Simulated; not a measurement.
Neutral iron, 26 electrons, occupied as [Ar] 3d(up 4.5, down 1.5) 4s2 (fractional occupations, a model configuration). All-electron calculation, scalar-relativistic Kohn-Sham, PBE, spin-polarised, spherical densities, finite nucleus; Fermi nuclear charge, rms radius 3.7377 fm. Program: a radial shooting solver on a logarithmic mesh with Libxc functionals.

X-ray form factor f0, the Fourier transform of the density (f0(0) = 26):

sin(theta)/lambda (1/angstrom),f0 (electrons)
0.05,25.328
0.1,23.712
0.15,21.815
0.2,19.979
0.25,18.268
0.3,16.672
0.4,13.828
0.5,11.523
0.6,9.785
0.8,7.661
1,6.543
1.25,5.587
1.5,4.716
2,3.192

Cost: the calculation behind this took 0.18 s on one thread (processor not recorded).
